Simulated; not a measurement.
CH7BN2O can be A, `COB(N)N`, or B, `NCB(N)O`.

Program: an electronic-structure code. Geometries: PBE0-D4/def2-TZVP. ΔE: electronic, gas phase. CCSD(T)/CBS is the MP2 limit (def2-TZVPP, def2-QZVPP) plus CCSD(T) − MP2 in def2-TZVPP, frozen cores. Functionals use def2-TZVPP. B3LYP here is the variant with VWN-RPA as its local correlation; programs differ in this. One conformer a species, not always the lowest.

**Question.** Which is lower in electronic energy at CCSD(T)/CBS, and by how much? (An estimate is asked.)

**Answer.** The calculation gave: A, by 54.0 kJ/mol.

**Question.** Give E(B) − E(A) in kJ/mol with CCSD(T)/def2-TZVPP, r2SCAN-D4, HF/def2-TZVPP, CCSD/def2-TZVPP, PBE0-D4, MP2/def2-TZVPP, B3LYP-D4. (Estimate.)

**Answer.** Computed: CCSD(T)/def2-TZVPP 53.3, r2SCAN-D4 56.4, HF/def2-TZVPP 74.3, CCSD/def2-TZVPP 55.8, PBE0-D4 51.3, MP2/def2-TZVPP 52.8, B3LYP-D4 59.3. None reverses the order clearly.

Largest T1 diagnostic: 0.011.

In def2-TZVPP, CCSD(T) changes the Hartree–Fock value by −20.9 kJ/mol (the triples alone add −2.5 kJ/mol) and MP2 changes it by −21.4 kJ/mol. From PBE to PBE0 (25 % exact exchange), in def2-TZVPP and without D4, E(B) − E(A) moves by +3.8 kJ/mol.

Wall-clock times of runs on species here (12 atoms): PBE0-D4/def2-TZVPP single point (2 runs), 1.9 to 2.4 s each; CCSD(T)/def2-TZVPP single point (2 runs), 2.3 to 2.4 min each. They ran on 4 threads of Arm Neoverse V1 or Arm Neoverse V2. The hosts were shared, and the program was a development build.
